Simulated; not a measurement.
Reaction (ligand exchange at a B–C bond): `B/C=C(\F)[SiH3]` + `C[SiH](N)Cl` → `BN[SiH](C)Cl` + `C=C(F)[SiH3]`

Gas-phase electronic energies from the program, PBE0-D4/def2-TZVP geometries. CCSD(T)/CBS adds triple-zeta CCSD(T) − MP2 to the extrapolated MP2 energy (def2 sets, frozen cores). Functionals use def2-TZVPP. B3LYP here is the variant with VWN-RPA as its local correlation; programs differ in this. Each species was taken in one conformer, which may not be the lowest.

```tsv
level	ΔE (kJ/mol)	difference from CCSD(T)/CBS
PBE-D4	-102.0	6.1
r2SCAN-D4	-102.7	5.4
PBE0-D4	-103.7	4.4
B3LYP-D4	-106.2	1.9
ωB97X-V	-106.1	2.0
ωB97M-V	-107.6	0.5
B2PLYP	-105.7	2.4
PBE	-100.5	7.6
r2SCAN	-102.2	5.9
PBE0	-102.4	5.7
B3LYP	-103.9	4.2
HF/def2-TZVPP	-104.1	4.0
MP2/def2-TZVPP	-107.8	0.3
SCS-MP2/def2-TZVPP	-108.3	-0.2
CCSD/def2-TZVPP	-109.4	-1.3
CCSD(T)/def2-TZVPP	-109.3	-1.2
HF/def2-QZVPP	-104.2	3.9
MP2/def2-QZVPP	-107.1	1.0
SCS-MP2/def2-QZVPP	-107.6	0.5
HF/CBS(def2)	-104.2	3.9
MP2/CBS(def2)	-106.5	1.6
CCSD/CBS(def2)	-108.1	0.0
CCSD(T)/CBS	-108.1	0
```

Largest T1 diagnostic among the species: 0.013.

In def2-TZVPP, CCSD(T) changes the Hartree–Fock value by −5.2 kJ/mol (the triples alone add +0.0 kJ/mol) and MP2 changes it by −3.6 kJ/mol.

CCSD(T)/CBS has its own doubt, a few kJ/mol and more with outer-core shells, so smaller differences from it don't rank the levels.

Wall-clock times of runs on species here (9 to 12 atoms): PBE-D4/def2-TZVPP single point (4 runs), 2.2 to 3.2 s each on 2 to 4 threads; PBE0-D4/def2-TZVP vibrational analysis (2 runs), 94 to 95 s each on 2 threads, plus one NVIDIA H100 GPU for one of the runs. They ran on various AMD EPYC, Arm Neoverse and Intel Xeon processors. The hosts and some GPUs were shared, and the program was a development build.
